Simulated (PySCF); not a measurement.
## Polarisability and C₆ of At (astatine, neutral)

[Xe] 4f14 5d10 6s2 6p5, 2P determinant. Calculation: PySCF 2.14, in aug-cc-pVDZ-PP with ECP60MDF (5s4p3d, 32 functions); scalar relativity through the core potential. Coupled (time-dependent) response in atomic units; α is the mean over directions. A double-zeta set is small for polarisabilities.

```csv
method,mean α (bohr³),"α xx, yy, zz",C₆ (like pair),S(−4)
UHF,36.45,"32.44, 38.45, 38.45",432.7,238.9
PBE,39.47,"34.62, 41.90, 41.90",475.4,308.6
PBE0,38.20,"33.73, 40.43, 40.43",457.1,276.5
r2SCANh,38.16,"33.77, 40.35, 40.35",470.5,256.3
wB97M-V,38.05,"33.55, 40.30, 40.30",448.0,287.6
```

S(−4) is the Cauchy moment in α(ω) = α(0) + S(−4) ω² + …

Reference α: 42 ± 4 bohr³ (recommended; Schwerdtfeger and Nagle, table of static dipole polarizabilities (2023 update)). Published C₆: 351.0 (Gould and Bucko (2016)).

Spin-orbit coupling is absent.

α(iu) at r2SCANh:

```
u (hartree)  α(iu) (bohr³)
          0          38.16
     0.0500          37.53
      0.100          35.82
      0.200          30.61
      0.300          25.06
      0.500          16.42
      0.750          10.14
       1.00          6.735
       1.50          3.520
       2.00          2.140
       3.00          1.022
       5.00         0.3878
```

A single London oscillator, α(iu) = α/(1 + u²/ω²), gives C₆ = (3/4) ω α². Matching the computed C₆ needs ω = 4 × 470.5 / (3 × 38.16²) = 0.431 hartree.

The components differ because the open shell of this determinant is not spherical; for a pure term their mean is the scalar polarisability.

Energies and moments cover only the electrons outside the core potential. Spin-orbit coupling, absent here, splits the open shell strongly.
